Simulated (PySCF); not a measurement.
Does the answer move with the share of exact exchange?

C2H7GeNO.
Atom-mapped SMILES: `[CH3:1][GeH2:2][C:3]([NH2:4])=[O:5]` (hydrogens: H6, H7, H8 on C1; H9, H10 on Ge2; H11, H12 on N4)

Torsions of this conformer, `[CH3:1][GeH2:2][C:3]([NH2:4])=[O:5]`: C1–Ge2–C3–N4 -141°, H–N4–C3–Ge2 180°, H–N4–C3–Ge2 4°.

PySCF, pcSseg-1 basis, density fitting, gas phase, PBE0-D3(BJ)/def2-SVP geometry. One functional is left out:

```
functional  exact exchange (%)  HOMO energy (eV)  LUMO energy (eV)  dipole moment (D)
     B97-D                   0             -5.48             -0.81              2.944
      BLYP                   0             -5.33             -0.73              2.923
      BP86                   0             -5.58             -0.98              2.937
       LDA                   0             -5.63             -1.11              3.004
      OPBE                   0             -5.39             -0.75              2.909
       PBE                   0             -5.45             -0.87              2.917
     B3LYP                  20             -6.66             -0.11              3.091
     B97-2                  21             -6.64              0.06              3.094
      PBE0                  25             -6.91              0.11              3.111
 BHandHLYP                  50             -8.30              1.18              3.300
```

Q: Predict the row of mPW1PW91 (25 % exact exchange) by straight lines through the other rows, and check it.

A: 
| property | line | computed | computed − line | PBE0 (25 %), for comparison |
| --- | --- | --- | --- | --- |
| HOMO energy (eV) | -6.90 | -6.95 | -0.05 | -6.91 |
| LUMO energy (eV) | 0.15 | 0.09 | -0.06 | 0.11 |
| dipole moment (D) | 3.120 | 3.125 | +0.005 | 3.111 |

Q: Which of these properties follows the share of exact exchange most closely, and which least?

A: Most closely the HOMO energy, least the dipole moment; the correlations over the tabulated rows are HOMO energy -0.996, LUMO energy 0.987, dipole moment 0.979. The HOMO energy moves by -0.567 eV for every 10 %. Functionals with the same share still differ in their other parts: at 0 % BLYP and LDA differ by 0.30 eV in it.

Cost: 10 timed runs behind this (inputs of 12 atoms) took 12 to 17 s of wall time each (median 13 s), on one thread of Arm Neoverse V2. Of these: B97-2/pcSseg-1 NMR shielding, 12 s; B3LYP/pcSseg-1 NMR shielding, 12 s; BHandHLYP/pcSseg-1 NMR shielding, 12 s; LDA/pcSseg-1 NMR shielding, 14 s; BP86/pcSseg-1 NMR shielding, 16 s; OPBE/pcSseg-1 NMR shielding, 17 s. The times give a sense of scale, and aren't a controlled comparison. The hosts were shared, so the times are rough.
